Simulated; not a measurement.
Fr V, 83 electrons, occupied as [Xe] 4f14 5d8 6s2 6p3 7p2 (not the ground configuration). Method: Dirac Kohn-Sham, LDA (Slater exchange, Perdew-Wang correlation), spin-unpolarised, spherical densities, finite nucleus; open shells fill j = l - 1/2 first; Fermi nuclear charge, rms radius 5.6951 fm; computed with a radial shooting solver on a logarithmic mesh with Libxc functionals.

Normalised radial functions P(r) = r R(r) (large component), r in bohr:

| r | 5d5/2 | 6p3/2 |
|---|---|---|
| 0.002013 | 0.0001 | 0.0038 |
| 0.002362 | 0.0001 | 0.0051 |
| 0.00275 | 0.0002 | 0.0066 |
| 0.003227 | 0.0003 | 0.0088 |
| 0.003756 | 0.0005 | 0.0115 |
| 0.004408 | 0.0007 | 0.0151 |
| 0.005132 | 0.0011 | 0.0195 |
| 0.006022 | 0.0017 | 0.0254 |
| 0.007011 | 0.0027 | 0.0324 |
| 0.008227 | 0.0041 | 0.0415 |
| 0.009578 | 0.0062 | 0.0520 |
| 0.01124 | 0.0094 | 0.0652 |
| 0.01308 | 0.0139 | 0.0797 |
| 0.01535 | 0.0209 | 0.0969 |
| 0.01788 | 0.0303 | 0.1145 |
| 0.02098 | 0.0445 | 0.1329 |
| 0.02442 | 0.0630 | 0.1488 |
| 0.02866 | 0.0895 | 0.1609 |
| 0.03336 | 0.1225 | 0.1647 |
| 0.03915 | 0.1665 | 0.1566 |
| 0.04558 | 0.2170 | 0.1337 |
| 0.05349 | 0.2773 | 0.0906 |
| 0.06227 | 0.3369 | 0.0317 |
| 0.07307 | 0.3933 | -0.0450 |
| 0.08507 | 0.4288 | -0.1220 |
| 0.09983 | 0.4308 | -0.1910 |
| 0.1162 | 0.3835 | -0.2261 |
| 0.1364 | 0.2695 | -0.2116 |
| 0.1588 | 0.0994 | -0.1396 |
| 0.1863 | -0.1276 | -0.0097 |
| 0.2169 | -0.3529 | 0.1376 |
| 0.2545 | -0.5445 | 0.2696 |
| 0.2963 | -0.6272 | 0.3237 |
| 0.3477 | -0.5645 | 0.2688 |
| 0.4048 | -0.3521 | 0.1098 |
| 0.4751 | 0.0014 | -0.1267 |
| 0.553 | 0.3955 | -0.3442 |
| 0.649 | 0.7816 | -0.4778 |
| 0.7555 | 1.0426 | -0.4544 |
| 0.8866 | 1.1543 | -0.2580 |
| 1.032 | 1.1021 | 0.0491 |
| 1.211 | 0.9206 | 0.4101 |
| 1.41 | 0.6884 | 0.6952 |
| 1.655 | 0.4455 | 0.8585 |
| 1.926 | 0.2581 | 0.8578 |
| 2.261 | 0.1244 | 0.7211 |
| 2.632 | 0.0528 | 0.5245 |
| 3.088 | 0.0176 | 0.3187 |
| 3.595 | 0.0050 | 0.1679 |
| 4.219 | 0.0010 | 0.0700 |
| 4.912 | 0.0002 | 0.0245 |
| 5.764 | 0.0000 | 0.0062 |
| 6.71 | 0.0000 | 0.0013 |
| 7.875 | 0.0000 | 0.0002 |
| 9.168 | 0.0000 | 0.0000 |
| 10.76 | 0.0000 | 0.0000 |

5d5/2: eigenvalue -115.60 eV, 2 radial nodes at r = 0.171, 0.475 bohr, <r> = 1.01 bohr, 90 % of the charge inside 1.47 bohr. 6p3/2: eigenvalue -56.136 eV, 4 radial nodes at r = 0.0667, 0.188, 0.437, 1.01 bohr, <r> = 1.92 bohr, 90 % of the charge inside 2.71 bohr.

The calculation behind this took 0.23 s on one thread (processor not recorded).
